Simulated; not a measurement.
Results of a calculation; reference values are marked as such.
Species: neutral thorium. Configuration: [Rn] 6d2 7s2.

Code: a radial shooting solver on a logarithmic mesh with Libxc functionals. Model: Dirac Kohn-Sham, PBE, spin-unpolarised, spherical densities, finite nucleus; open shells fill j = l - 1/2 first; Fermi nuclear charge, rms radius 5.7848 fm.

Energy parts (eV):
part                       energy
total                  -721704.19
kinetic                 872723.85
electron-nucleus      -1852120.79
Hartree                 270191.50
exchange-correlation    -12498.75

Orbitals (lengths in bohr, moments of r in powers of bohr; r(max) is where P^2 peaks):
orbital	occ.	eigenvalue (eV)	r(max)	<r^4>
1s1/2	2	-109663.9	0.008453	2.205e-07
2s1/2	2	-20314.83	0.05021	0.00003025
2p1/2	2	-19592.83	0.03602	0.00001738
2p3/2	4	-16160.28	0.04469	0.00003171
3s1/2	2	-5090.317	0.1416	0.001078
3p1/2	2	-4758.250	0.1312	0.0009164
3p3/2	4	-3972.117	0.1484	0.001421
3d3/2	4	-3435.236	0.1144	0.0009056
3d5/2	6	-3273.880	0.1190	0.001028
4s1/2	2	-1279.209	0.3156	0.02218
4p1/2	2	-1129.862	0.3117	0.02270
4p3/2	4	-927.2691	0.3455	0.03397
4d3/2	4	-686.3458	0.3337	0.03627
4d5/2	6	-648.8632	0.3436	0.04061
4f5/2	6	-332.8963	0.2942	0.04570
4f7/2	8	-323.3410	0.2985	0.04832
5s1/2	2	-281.2454	0.6612	0.4179
5p1/2	2	-224.2851	0.6821	0.5092
5p3/2	4	-177.8907	0.7538	0.7680
5d3/2	4	-94.2043	0.8216	1.363
5d5/2	6	-87.3720	0.8455	1.543
6s1/2	2	-45.2980	1.416	10.01
6p1/2	2	-28.8975	1.548	16.40
6p3/2	4	-21.0981	1.734	27.36
7s1/2	2	-4.3263	3.544	549.8
6d3/2	2	-3.2631	2.379	235.2
6d5/2	0	-2.7530	2.491	302.3

The highest occupied level is 6d3/2 at -3.263 eV. The density falls to 0.001 e/bohr^3 at r = 5.46 bohr. Summed over all electrons, <r^2> = 109.8 bohr^2, which gives a Langevin (diamagnetic) susceptibility term of -87 x 10^-6 cm^3/mol. The electron density at the nucleus is 5.217e+06 e/bohr^3. For comparison, the ionisation energy in NIST's Atomic Spectra Database is 6.307 eV (measured). In exact Kohn-Sham theory the highest level is minus the ionisation energy, but local and semilocal functionals leave it too shallow, through self-interaction and a potential that decays too fast; potentials with the right tail come closer.

Beside tabulated values, note that spin-unpolarised runs miss the spin-polarisation part of the exchange energy of open shells.

Run time: the run behind this took 6 s of wall time on one thread (processor not recorded).
